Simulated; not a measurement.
Species: Hs11+. Configuration: [Rn] 5f11. Method: Dirac Kohn-Sham, PBE, spin-unpolarised, spherical densities, finite nucleus; open shells fill j = l - 1/2 first; Fermi nuclear charge, rms radius 5.97 fm (estimated from 0.836 A^(1/3) + 0.57 fm); computed with a radial shooting solver on a logarithmic mesh with Libxc functionals.

Unscreened Slater integrals over Kohn-Sham orbitals (cm^-1). Large and small components are both included.

integral          value
F0(6p3/2,6p3/2)  164180
F2(6p3/2,6p3/2)   90897
F0(6p3/2,5f7/2)  190690
F2(6p3/2,5f7/2)   78547
G2(6p3/2,5f7/2)   35439
G4(6p3/2,5f7/2)   29213
F0(6p3/2,5f5/2)  191490
F2(6p3/2,5f5/2)   77549
G2(6p3/2,5f5/2)   33606
G4(6p3/2,5f5/2)   27957
F0(6p3/2,6p1/2)  175170
G2(6p3/2,6p1/2)   85057
F0(5f7/2,5f7/2)  260430
F2(5f7/2,5f7/2)  133830
F4(5f7/2,5f7/2)   89612
F6(5f7/2,5f7/2)   66741
F0(5f7/2,5f5/2)  262940
F2(5f7/2,5f5/2)  135000
F4(5f7/2,5f5/2)   90376
G2(5f7/2,5f5/2)  134620
G4(5f7/2,5f5/2)   90167
G6(5f7/2,5f5/2)   67161
F0(5f7/2,6p1/2)  213430
G4(5f7/2,6p1/2)   46366
F0(5f5/2,5f5/2)  265550
F2(5f5/2,5f5/2)  136300
F4(5f5/2,5f5/2)   91270
F0(5f5/2,6p1/2)  214580
G2(5f5/2,6p1/2)   57809
F0(6p1/2,6p1/2)  190510

Timing: the calculation behind this took 0.18 s on one thread (processor not recorded).
